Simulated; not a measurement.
Reactions of C₂H₆O₂Si (`C=C(O)[SiH2]O`).

Calculated with an electronic-structure code (gas phase, PBE0-D4/def2-TZVP geometries, no zero-point term in ΔE). CCSD(T)/CBS is the MP2 limit (def2-TZVPP, def2-QZVPP) plus CCSD(T) − MP2 in def2-TZVPP, frozen cores. This one scheme is used for every species, atoms too. Functionals use def2-TZVPP. No spin–orbit coupling; open shells (•) take unrestricted orbitals. Spin–orbit coupling would lower the free atoms: a little for C, O, Si. Each species was taken in one conformer, which may not be the lowest.

```tsv
reaction	B2PLYP (eV)	MP2/CBS(def2) (eV)	r2SCAN-D4 (eV)	CCSD/CBS(def2) (eV)
`C=C(O)[SiH2]O` → `O/C=C/[SiH2]O`	-0.17	-0.17	-0.20	-0.16
`C=C(O)[SiH2]O` → `C1OC[SiH2]O1`	0.36	0.38	0.28	0.34
`C=C(O)[SiH2]O` → `O=COC[SiH3]`	1.01	1.23	0.97	1.18
`C=C(O)[SiH2]O` + H₂S → `C=C(O)S` + silanol	0.42	0.42	0.40	0.47
`C=C(O)[SiH2]O` + SiH₄ → `C=C([SiH3])[SiH2]O` + H₂O	-0.58	-0.81	-0.57	-0.72
`C=C(O)[SiH2]O` → `[SiH3]OC1CO1`	1.23	1.27	1.15	1.26
`C=C(O)[SiH2]O` → 2 C• + 6 H• + 2 O• + Si•	43.57	45.03	44.12	43.43
`C=C(O)[SiH2]O` → `C=C(O)O` + `[SiH2]`	3.70	4.05	3.85	3.75
`C=C(O)[SiH2]O` + H₂ → `C=C[SiH2]O` + H₂O	-0.82	-0.88	-0.71	-0.94
`C=C(O)[SiH2]O` → `C=C[SiH](O)O`	-1.84	-1.94	-1.78	-1.92
```

**Question.** Give the CCSD(T)/CBS values in the same order. (Best estimate.)

**Answer.** The program gave: -0.16, 0.35, 1.15, 0.45, -0.73, 1.26, 44.13, 3.79, -0.89, -1.89 eV.

Largest T1 diagnostic: 0.015, for `O=COC[SiH3]`.

Wall-clock times of runs on species here (2 to 13 atoms): PBE0-D4/def2-TZVPP single point (16 runs), 0.05 to 5.5 s each; r2SCAN-D4/def2-TZVPP single point (16 runs), 0.2 to 10 s each; MP2/def2-QZVPP single point (11 runs), 4.3 to 40 s each; CCSD(T)/def2-TZVPP single point (16 runs), 0.1 s to 3.1 min each. They ran on 2 to 4 threads of various AMD EPYC and Arm Neoverse processors (where recorded). Some hosts were shared with other jobs. The program was a development build.
